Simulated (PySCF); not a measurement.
Match each property card to its molecule.

Structures:
1. `C1CPCCP1`
2. `P[SiH2]Br`
3. `FC(F)C[SiH3]`
4. `[NH][SiH2][SeH]` [radical]

Card P (geometry PBE0-D3(BJ)/def2-SVP):
* Rotational constants A, B, C: 15.601, 2.522, 2.284 GHz
* Largest isotropic hyperfine couplings (means over sets of like nuclei) (unrestricted B3LYP/IGLO-III on N Si, def2-TZVP with a decontracted core on Se, pcH-1 on H, mean-field spin–orbit): 1H -54.0, 29Si +45.2, 14N +25.6, 1H +14.8 (×2), 1H -4.8 MHz
* Dipole moment (PBE0-D3(BJ)/def2-SVP): 1.97 D
* Isotropic g value (unrestricted B3LYP/IGLO-III on N Si, def2-TZVP with a decontracted core on Se, pcH-1 on H, mean-field spin–orbit): 2.00289

Card Q (geometry PBE0-D3(BJ)/def2-SVP):
- Rotational constants A, B, C: 8.461, 2.085, 1.782 GHz
- Dipole moment (PBE0-D3(BJ)/def2-SVP): 1.76 D
- Point group: C1

Card R (geometry PBE0-D3(BJ)/def2-SVP):
- Rotational constants A, B, C: 10.176, 1.534, 1.368 GHz
- Dipole moment (PBE0-D3(BJ)/def2-SVP): 1.83 D

Card S (geometry GFN2-xTB):
- Rotational constants A, B, C: 3.507, 1.976, 1.394 GHz
- Static isotropic polarisability (wB97X-D/def2-SVPD): 93.6 au
- Lowest singlet excitation (TDDFT wB97X-D/def2-SVPD): 6.53 eV (190 nm, f = 0.000)
- HOMO energy (wB97X-D/def2-SVPD): -8.36 eV
- 13C chemical shifts (computed TMS as zero) by class (GIAO PBE0/pcSseg-1): 27.1 (4 C) ppm
- Isotropic shieldings of nuclei other than C and H, by class (GIAO PBE0/pcSseg-1): 390 (2 P) ppm
- Dipole moment (wB97X-D/def2-SVPD): 0.00 D

Each SMILES stands for a single optimised conformer of the isolated species, non-relativistic unless stated. Electronic properties by PySCF. Hyperfine couplings of like nuclei are means over topologically equivalent atoms, whose single values can differ widely in one geometry; on GFN2-xTB geometries they can lie far from the values at a DFT minimum. NMR classes are plain means over equivalent atoms (diastereotopic ones count apart unless rotation or inversion swaps them), as if these changed places fast.

Q: Which card belongs to which structure?

A: P = 4, Q = 3, R = 2, S = 1. What ties each card to its structure:
- 1 (card S), C4H10P2, monoisotopic mass 120.0 u, 6 heavy atoms: 4 C in 1 class; an asymmetric top with C = 1.394 GHz; polarisability 93.6 au for 64 electrons; a dipole under 0.05 D.
- 2 (card R), BrH4PSi, monoisotopic mass 141.9 u, 3 heavy atoms: an asymmetric top with C = 1.368 GHz, the lowest such constant on the cards; dipole 1.83 D.
- 3 (card Q), C2H6F2Si, monoisotopic mass 96.0 u, 5 heavy atoms: point group C1; an asymmetric top with C = 1.782 GHz; dipole 1.76 D.
- 4 (card P), H4NSeSi, monoisotopic mass 125.9 u, 3 heavy atoms: an asymmetric top with C = 2.284 GHz, the highest such constant on the cards; dipole 1.97 D; an open shell with its largest isotropic coupling to 1H.

Timing: 6 timed runs behind this (inputs of 7 to 16 atoms) needed 9.6 s to 2 min of wall time each (median 29 s), on one thread of various Arm Neoverse and Intel Xeon processors (where recorded). For example: PBE0/pcSseg-1 NMR shielding (16 atoms), 24 s; TDDFT wB97X-D/def2-SVPD (16 atoms), 28 s; PBE0-D3(BJ)/def2-SVP geometry optimisation (3 runs, 7 to 11 atoms), 9.6 to 78 s each. The times give a sense of scale, and aren't a controlled comparison. Some hosts were shared with other jobs.
